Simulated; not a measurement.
Ra+, configuration [Rn] 7s1 (the NIST ground configuration). Method: scalar-relativistic Kohn-Sham, Wu-Cohen GGA, spin-polarised, spherical densities, point nucleus; open shells are filled with parallel spins first (spin-orbit coupling, left out, can overturn this in heavy ions); computed with a radial shooting solver on a logarithmic mesh with Libxc functionals.

Normalised radial functions P(r) = r R(r), r in bohr:

| r | 5d down | 6s down |
|---|---|---|
| 0.003305 | 0.0005 | 0.1030 |
| 0.003879 | 0.0007 | 0.1085 |
| 0.004552 | 0.0011 | 0.1126 |
| 0.005341 | 0.0016 | 0.1147 |
| 0.006268 | 0.0025 | 0.1139 |
| 0.007297 | 0.0037 | 0.1098 |
| 0.008563 | 0.0055 | 0.1011 |
| 0.01005 | 0.0083 | 0.0868 |
| 0.01179 | 0.0125 | 0.0663 |
| 0.01384 | 0.0186 | 0.0391 |
| 0.01624 | 0.0274 | 0.0053 |
| 0.01906 | 0.0399 | -0.0338 |
| 0.02236 | 0.0575 | -0.0759 |
| 0.02625 | 0.0815 | -0.1170 |
| 0.0308 | 0.1134 | -0.1512 |
| 0.03614 | 0.1545 | -0.1714 |
| 0.04241 | 0.2050 | -0.1699 |
| 0.04977 | 0.2634 | -0.1402 |
| 0.05841 | 0.3256 | -0.0798 |
| 0.06854 | 0.3836 | 0.0069 |
| 0.08044 | 0.4251 | 0.1062 |
| 0.09439 | 0.4337 | 0.1947 |
| 0.1108 | 0.3920 | 0.2430 |
| 0.13 | 0.2860 | 0.2248 |
| 0.1525 | 0.1131 | 0.1285 |
| 0.179 | -0.1110 | -0.0298 |
| 0.2101 | -0.3481 | -0.2033 |
| 0.2465 | -0.5411 | -0.3241 |
| 0.2893 | -0.6271 | -0.3294 |
| 0.3395 | -0.5589 | -0.1933 |
| 0.3984 | -0.3256 | 0.0512 |
| 0.4675 | 0.0371 | 0.3154 |
| 0.5487 | 0.4536 | 0.4875 |
| 0.6439 | 0.8291 | 0.4802 |
| 0.7556 | 1.0800 | 0.2714 |
| 0.8867 | 1.1607 | -0.0824 |
| 1.041 | 1.0777 | -0.4698 |
| 1.211 | 0.8926 | -0.7625 |
| 1.422 | 0.6512 | -0.9186 |
| 1.668 | 0.4214 | -0.9044 |
| 1.958 | 0.2405 | -0.7588 |
| 2.297 | 0.1197 | -0.5501 |
| 2.696 | 0.0511 | -0.3445 |
| 3.164 | 0.0183 | -0.1845 |
| 3.713 | 0.0054 | -0.0840 |
| 4.357 | 0.0013 | -0.0321 |
| 5.113 | 0.0002 | -0.0099 |
| 6 | 0.0000 | -0.0024 |
| 7.041 | 0.0000 | -0.0004 |
| 8.262 | 0.0000 | -0.0001 |
| 9.696 | 0.0000 | 0.0000 |
| 11.38 | 0.0000 | 0.0000 |
| 13.35 | 0.0000 | 0.0000 |

5d down: eigenvalue -74.857 eV, 2 radial nodes at r = 0.166, 0.461 bohr, <r> = 0.996 bohr, 90 % of the charge inside 1.46 bohr. 6s down: eigenvalue -40.661 eV, 5 radial nodes at r = 0.0166, 0.0678, 0.174, 0.386, 0.857 bohr, <r> = 1.67 bohr, 90 % of the charge inside 2.38 bohr.

The run behind this took 0.44 s of wall time on one thread of Arm Neoverse N1. The host was shared with other jobs.
